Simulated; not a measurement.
Ionisation ladder of iridium, from Ir66+ to Ir76+. Each ion is in the ground configuration listed by NIST, and IE = E(next ion) - E(this ion), with E = 0 for the bare nucleus. Method: scalar-relativistic Kohn-Sham, PBE, spin-unpolarised, spherical densities, point nucleus; computed with a radial shooting solver on a logarithmic mesh with Libxc functionals.

species  configuration  IE, Delta-SCF (eV)  <r> HOMO (bohr)  IE, NIST (eV)    kind  error (eV)
Ir66+         [Ne] 3s1              7872.2            0.174           7850  theory       +22.2
Ir67+             [Ne]             17546.4           0.0650          17040  theory      +506.4
Ir68+     [He] 2s2 2p5             17909.7           0.0646          17390  theory      +519.7
Ir69+     [He] 2s2 2p4             18274.7           0.0642          17770  theory      +504.7
Ir70+     [He] 2s2 2p3             18641.1           0.0638          18120  theory      +521.1
Ir71+     [He] 2s2 2p2             19008.1           0.0635          20210  theory     -1201.9
Ir72+     [He] 2s2 2p1             19374.7           0.0631          20650  theory     -1275.3
Ir73+         [He] 2s2               21283           0.0706          21200  theory       +83.3
Ir74+         [He] 2s1               21594           0.0704        21556.6  theory       +37.6
Ir75+             [He]               86921           0.0173        86442.4  theory      +478.1
Ir76+              1s1               88168           0.0173          88114  theory       +54.6

Reference values: NIST Atomic Spectra Database (exp. = measured, semi-emp. = semi-empirical, theory = theoretical value adopted there). Errors are taken from the NIST values before rounding. The ionisation energy per charge of the ion left behind rises most, in proportion, at Ir75+ ([He]), from 287.92 to 1143.7 eV. Spin polarisation and multiplet splitting are left out, so open shells lie too high by an amount that depends on their filling. Spin-orbit splitting is averaged out at the scalar-relativistic level. Nuclear size, the Breit interaction and QED, all absent here, shift the 1s and 2s values of heavy ions.

Beside tabulated values, note that spin-unpolarised runs miss the spin-polarisation part of the exchange energy of open shells.

Run times: 11 timed runs behind this needed 0.03 to 0.07 s of wall time each (median 0.05 s), on one thread (processor not recorded).
